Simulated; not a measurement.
Results of a calculation; reference values are marked as such.
Problem. The mean radii <r> (bohr) of the occupied orbitals of an atom or ion are listed with their occupations. Code: a radial shooting solver on a logarithmic mesh with Libxc functionals. Model: Dirac Kohn-Sham, PBE, spin-unpolarised, spherical densities, point nucleus.

| orbital | occ. | <r> |
|---|---|---|
| 1s1/2 | 2 | 0.01177 |
| 2s1/2 | 2 | 0.04853 |
| 2p1/2 | 2 | 0.03875 |
| 2p3/2 | 4 | 0.05031 |
| 3s1/2 | 2 | 0.1271 |
| 3p1/2 | 2 | 0.1188 |
| 3p3/2 | 4 | 0.1395 |
| 3d3/2 | 4 | 0.1196 |
| 3d5/2 | 6 | 0.1255 |
| 4s1/2 | 2 | 0.2741 |
| 4p1/2 | 2 | 0.2712 |
| 4p3/2 | 4 | 0.3103 |
| 4d3/2 | 4 | 0.3037 |
| 4d5/2 | 6 | 0.3148 |
| 4f5/2 | 6 | 0.2971 |
| 4f7/2 | 8 | 0.3024 |
| 5s1/2 | 2 | 0.5560 |
| 5p1/2 | 2 | 0.5725 |
| 5p3/2 | 4 | 0.6548 |
| 5d3/2 | 4 | 0.7144 |
| 5d5/2 | 6 | 0.7424 |
| 6s1/2 | 2 | 1.230 |
| 6p1/2 | 2 | 1.372 |
| 6p3/2 | 4 | 1.655 |
| 5f5/2 | 6 | 1.061 |
| 5f7/2 | 7 | 1.103 |

Name the element and its charge. Open shells, if any, fill j = l - 1/2 first.

Solution. Z = 101, mendelevium, charge +2: Md2+ in [Rn] 5f13. The 1s radius gives Z: for a bare nucleus <r> = (2 gamma + 1)/(2Z) with gamma = sqrt(1 - (Z/c)^2), 0.01164 bohr for Z = 101, and screening makes it slightly larger (0.01177 here). The occupations add up to 99, and the charge is Z minus that.

Run time: the calculation behind this took 0.29 s of wall time on one thread of Arm Neoverse N1. The host was shared with other jobs, which can slow a run.
